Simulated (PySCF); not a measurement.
Isomers of C9H13N, one GFN2-xTB conformer each. Single-point energies are computed at PBE0/pcSseg-1 (PySCF, gas phase, no added dispersion term), electronic only.

Question: Rank them by PBE0/pcSseg-1 energy, lowest first (kJ/mol).
A. `[N:1]#[C:2][C@@H:3]1[CH2:4][CH2:5][CH2:6][C@@H:7]2[CH2:8][CH2:9][C@H:10]12` with C2–C3–C4–C5 -174°, C3–C4–C5–C6 66°, C4–C5–C6–C7 -61°, C5–C6–C7–C8 140°
B. `[H]/[N:2]=[CH:3]/[C@@H:4]1[CH2:5][C@@H:6]2[CH:7]=[CH:8][C@H:9]1[CH2:10][CH2:11]2` with N2–C3–C4–C5 -124°
C. 2-tert-butylpyridine, `C(c1ncccc1)(C)(C)C`
D. `[CH3:1][N:2]([CH3:3])[CH2:4][c:5]1[cH:6][cH:7][cH:8][cH:9][cH:10]1` with C1–N2–C4–C5 -64°, N2–C4–C5–C6 129°
E. `[CH2:1]=[C:2]([C:3]#[N:4])[C:5](=[CH2:6])[C:7]([CH3:8])([CH3:9])[CH3:10]` with C1–C2–C5–C6 -49°
F. `[CH3:1][C@@:2]12[CH2:3][CH2:4][C@@H:5]([C:6]#[N:7])[CH2:8][C@@H:9]1[CH2:10]2` with C1–C2–C3–C4 162°, C2–C3–C4–C5 -50°, C3–C4–C5–C6 -55°, C4–C5–C8–C9 -48°
G. `[CH3:1][CH:2]([CH3:3])[c:4]1[cH:5][cH:6][c:7]([NH2:8])[cH:9][cH:10]1` with C1–C2–C4–C5 -117°
H. 3-tert-butylpyridine, `CC(C)(C)c1cccnc1`
I. `[CH:1]#[C:2][C@@H:3]1[CH2:4][CH2:5][N:6]2[CH2:7][CH2:8][CH2:9][C@@H:10]12` with C2–C3–C4–C5 -160°, C3–C4–C5–N6 40°, C4–C5–N6–C7 -147°, C5–N6–C7–C8 95°
J. `Cc1ccccc1N(C)C`

Answer: G (0.0), C (18.7), H (29.1), J (58.4), D (67.6), A (105.2), F (105.8), B (119.5), E (198.7), I (237.1).

As drawn, the lowest has an aromatic ring and an N–H bond, which the highest lacks; the highest has a C≡C bond, which the lowest lacks. Neighbours about 10 kJ/mol apart or less (CC(C)(C)c1ccccn1 and CC(C)(C)c1cccnc1; Cc1ccccc1N(C)C and CN(C)Cc1ccccc1; N#C[C@@H]1CCC[C@@H]2CC[C@@H]21 and C[C@@]12CC[C@@H](C#N)C[C@@H]1C2) can change places with a better method, another conformer or zero-point energy. GFN2-xTB itself gives, in the same order: 7.0, 0.0, 6.1, 18.0, 40.4, 68.6, 88.7, 76.9, 221.6, 116.2. GFN2-xTB puts CC(C)(C)c1ccccn1 lowest instead; measured from each level's own lowest isomer, the values differ by up to 120.9 kJ/mol (C#C[C@@H]1CCN2CCC[C@@H]12: 116.2 against 237.1).

Which frontier levels, dipoles and rotational constants go with these structures?

```
                             SMILES  HOMO (eV, PBE0/pcSseg-1)  LUMO (eV)  dipole (D)       A, B, C (MHz)
                   CC(C)c1ccc(N)cc1                     -5.68       0.05        1.55  3323, 745.6, 700.4
                   CC(C)(C)c1ccccn1                     -7.20      -0.59        1.79   2608, 1003, 861.4
                   CC(C)(C)c1cccnc1                     -7.18      -0.59        2.48  2617, 974.0, 840.5
                     Cc1ccccc1N(C)C                     -5.87       0.04        1.02   2127, 1168, 832.9
                     CN(C)Cc1ccccc1                     -6.25      -0.16        0.69  3285, 763.8, 719.2
     N#C[C@@H]1CCC[C@@H]2CC[C@@H]21                     -8.48       0.86        4.33   2042, 1241, 868.6
    C[C@@]12CC[C@@H](C#N)C[C@@H]1C2                     -7.79       0.81        3.76    2021, 1179, 1070
[H]/N=C/[C@@H]1C[C@@H]2C=C[C@H]1CC2                     -6.97       0.15        1.72    2511, 1087, 1074
              C=C(C#N)C(=C)C(C)(C)C                     -7.52      -1.58        3.73   1835, 1141, 910.9
          C#C[C@@H]1CCN2CCC[C@@H]12                     -6.01       1.06        1.22   2492, 1083, 836.8
```

As an exercise, what shares would exp(−E/RT) give at 1000 K from these electronic energies alone (no entropy, no degeneracies)?

RT = 8.314 kJ/mol: CC(C)c1ccc(N)cc1 88.0 %, CC(C)(C)c1ccccn1 9.2 %, CC(C)(C)c1cccnc1 2.6 %, Cc1ccccc1N(C)C 0.1 %, CN(C)Cc1ccccc1 under 0.1 %, N#C[C@@H]1CCC[C@@H]2CC[C@@H]21 under 0.1 %, C[C@@]12CC[C@@H](C#N)C[C@@H]1C2 under 0.1 %, [H]/N=C/[C@@H]1C[C@@H]2C=C[C@H]1CC2 under 0.1 %, C=C(C#N)C(=C)C(C)(C)C under 0.1 %, C#C[C@@H]1CCN2CCC[C@@H]12 under 0.1 %.

Time and hardware: 10 timed runs behind this (PBE0/pcSseg-1 NMR shielding; inputs of 23 atoms) needed 38 s to 2.4 min of wall time each (median 60 s), on one thread of various Arm Neoverse and Intel Xeon processors (where recorded). Some hosts were shared, so the times are rough.
